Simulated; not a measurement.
Species: Xe. Configuration: [Xe].

Calculated with a radial shooting solver on a logarithmic mesh with Libxc functionals: Dirac Kohn-Sham, LDA (Slater exchange, Perdew-Wang correlation), spin-unpolarised, spherical densities, finite nucleus; Fermi nuclear charge, rms radius 4.7859 fm.

Energy parts (eV):
total: -202563.249
kinetic: 215131.164
electron-nucleus: -492693.413
Hartree: 79929.597
exchange-correlation: -4930.596

Orbitals (lengths in bohr, moments of r in powers of bohr; r(max) is where P^2 peaks):
orbital  occ.  eigenvalue (eV)   r(max)      <r^4>      <r^2>   <1/r>  small-component weight
1s1/2       2        -34306.64  0.01717  2.442e-06  0.0009653   58.05                3.96e-02
2s1/2       2        -5338.417  0.09720  0.0004123    0.01546   13.58                8.49e-03
2p1/2       2        -5018.230  0.07439  0.0002621    0.01140   13.57                8.53e-03
2p3/2       4        -4694.040  0.07929  0.0003168    0.01268   12.47                8.08e-03
3s1/2       2        -1091.478   0.2795    0.01759     0.1075   4.851                2.53e-03
3p1/2       2        -958.0863   0.2658    0.01666     0.1022   4.766                2.47e-03
3p3/2       4        -896.5396   0.2767    0.01928     0.1102   4.494                2.35e-03
3d3/2       4        -660.8162   0.2239    0.01547    0.09209   4.354                2.23e-03
3d5/2       6        -647.7934   0.2270    0.01620    0.09439   4.284                2.20e-03
4s1/2       2        -196.7575   0.6612     0.4967     0.5811   1.970                7.42e-04
4p1/2       2        -149.4986   0.6767     0.6114     0.6344   1.862                6.79e-04
4p3/2       4        -137.1115   0.7013     0.7100     0.6834   1.772                6.39e-04
4d3/2       4         -60.5637   0.7436      1.338     0.8878   1.527                4.95e-04
4d5/2       6         -58.5676   0.7522      1.409     0.9105   1.505                4.85e-04
5s1/2       2         -19.9539    1.618      23.61      3.905  0.7101                1.34e-04
5p1/2       2          -9.2626    1.844      55.29      5.730  0.5876                9.27e-05
5p3/2       4          -7.9939    1.933      69.47      6.393  0.5540                8.33e-05
6s1/2       0          -0.5030    5.257       6468      56.80  0.1867                9.33e-06

The highest occupied level is 5p3/2 at -7.994 eV. The electron density at the nucleus is 2.705e+05 e/bohr^3. The density falls to 0.001 e/bohr^3 at r = 4.42 bohr.

The calculation behind this needed 0.16 s on one thread (processor not recorded).
